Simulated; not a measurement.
Values are calculated unless marked as measured or tabulated.
Ac6+, configuration [Hg] 6p3.

Level of theory: scalar-relativistic Kohn-Sham, LDA (Slater exchange, VWN5 correlation), spin-polarised, spherical densities, finite nucleus; open shells are filled with parallel spins first (spin-orbit coupling, left out, can overturn this in heavy ions); Fermi nuclear charge, rms radius 5.6697 fm (a radial shooting solver on a logarithmic mesh with Libxc functionals).

Energy parts (hartree):
total: -25670.7976
kinetic: 29758.6653
electron-nucleus: -64433.3253
Hartree: 9433.5442
exchange-correlation: -429.6817

Orbitals (lengths in bohr, moments of r in powers of bohr):
orbital,occ.,eigenvalue (hartree),<r^2>,<r>
1s up,1,-3931.255,0.0002876,0.01434
1s down,1,-3931.250,0.0002876,0.01434
2s up,1,-727.8326,0.004316,0.06025
2s down,1,-727.8298,0.004316,0.06025
2p up,3,-612.2401,0.003792,0.05564
2p down,3,-612.2362,0.003792,0.05564
3s up,1,-183.2826,0.02765,0.1554
3s down,1,-183.2792,0.02765,0.1554
3p up,3,-150.8939,0.02928,0.1588
3p down,3,-150.8903,0.02928,0.1588
3d up,5,-121.2044,0.02432,0.1443
3d down,5,-121.2010,0.02432,0.1443
4s up,1,-47.28618,0.1289,0.3380
4s down,1,-47.28106,0.1289,0.3380
4p up,3,-36.68305,0.1494,0.3627
4p down,3,-36.67754,0.1494,0.3627
4d up,5,-25.48819,0.1640,0.3775
4d down,5,-25.48223,0.1640,0.3774
4f up,7,-13.43568,0.1686,0.3786
4f down,7,-13.42947,0.1686,0.3785
5s up,1,-11.99748,0.5684,0.7131
5s down,1,-11.98436,0.5680,0.7129
5p up,3,-8.77694,0.7235,0.8029
5p down,3,-8.76194,0.7215,0.8020
5d up,5,-5.27243,1.033,0.9541
5d down,5,-5.24745,1.022,0.9494
6s up,1,-3.71418,2.586,1.527
6s down,1,-3.62775,2.562,1.519
6p up,3,-2.85874,3.506,1.777
6p down,0,-2.76207,3.521,1.779

The highest occupied level is 6p up at -77.790 eV. The density falls to 0.001 e/bohr^3 at r = 3.22 bohr. The electron density at the nucleus is 5.287e+06 e/bohr^3 (large components only). Spin moment in Bohr magnetons: 3. The spin density at the nucleus is -30.57 e/bohr^3 (1s -3.45, 2s 0.93, 3s 0.76, 4s -0.09, 5s -0.99, 6s -27.74). For comparison, the ionisation energy in NIST's Atomic Spectra Database is 79 eV (theoretical). In exact Kohn-Sham theory the highest level is minus the ionisation energy, but local and semilocal functionals leave it too shallow, through self-interaction and a potential that decays too fast; potentials with the right tail come closer.

Run time: the calculation behind this took 0.26 s of wall time on one thread (processor not recorded).
